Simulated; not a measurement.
Reactions of `[CH3][Al]([Cl])[Br]`.

Computed with an electronic-structure code on PBE0-D4/def2-TZVP structures; ΔE is electronic, products minus reactants. CCSD(T)/CBS adds triple-zeta CCSD(T) − MP2 to the extrapolated MP2 energy (def2 sets, frozen cores). This one scheme is used for every species. Double bonds are as drawn, so ΔE can hold a change between cis and trans. Functionals use def2-TZVPP. For Br, Ga, Ge outer-core shells are correlated without core-valence functions, which leaves a few kJ/mol of doubt a bond. Scalar relativity is left out up to krypton. One conformer a species, not always the lowest. Close contacts that the SMILES don't draw, and that count in the energies: Cl···B 2.30 Å in `CBC(C)Cl`.

```csv
reaction,CCSD/CBS(def2) (kJ/mol),HF/CBS(def2) (kJ/mol),ωB97X-V (kJ/mol),CCSD(T)/CBS(def2) (kJ/mol)
`[CH3][Al]([Cl])[Br]` + `CBC(C)N` → `[CH3][Al]([NH2])[Br]` + `CBC(C)Cl`,44,58,44,39
`[CH3][Al]([Cl])[Br]` + SiH₄ → `[CH3][Al]([SiH3])[Br]` + HCl,162,180,160,160
`[CH3][Al]([Cl])[Br]` + `C=C(F)SC` → `C[S][Al]([CH3])[Cl]` + `C=C(F)Br`,87,98,84,85
`[CH3][Al]([Cl])[Br]` + `C[SiH](O)F` → `[CH3][Al]([Cl])[SiH](O)F` + `CBr`,256,263,246,254
`[CH3][Al]([Cl])[Br]` + `O[BH][GeH3]` → `[CH3][Al]([Cl])[BH]O` + `[GeH3][Br]`,116,102,108,117
`[CH3][Al]([Cl])[Br]` + H₂O → `[OH][Al]([Cl])[Br]` + CH₄,-130,-144,-131,-128
`[CH3][Al]([Cl])[Br]` + H₂O → `[CH3][Al]([OH])[Br]` + HCl,25,24,22,26
`[CH3][Al]([Cl])[Br]` + `O/C(Cl)=[CH]/[GaH2]` → `[Cl][Al]([Cl])[Br]` + `C/C(O)=[CH]/[GaH2]`,-188,-203,-181,-185
`[CH3][Al]([Cl])[Br]` + H₂S → `[CH3][Al]([SH])[Br]` + HCl,50,59,50,48
`[CH3][Al]([Cl])[Br]` + `NBS` → `[SH][Al]([Cl])[Br]` + `CBN`,-42,-44,-38,-41
```

Largest T1 diagnostic: 0.013, for `O[BH][GeH3]`.

Wall-clock times of runs on species here (2 to 15 atoms): PBE0-D4/def2-TZVPP single point (28 runs), 0.2 to 8.6 s each; PBE0-D4/def2-TZVP vibrational analysis (21 runs), 0.8 s to 3.4 min each. They ran on 2 to 4 threads of various Arm Neoverse and Intel Xeon processors (where recorded). Some hosts were shared, so the times are rough. The program was a development build.
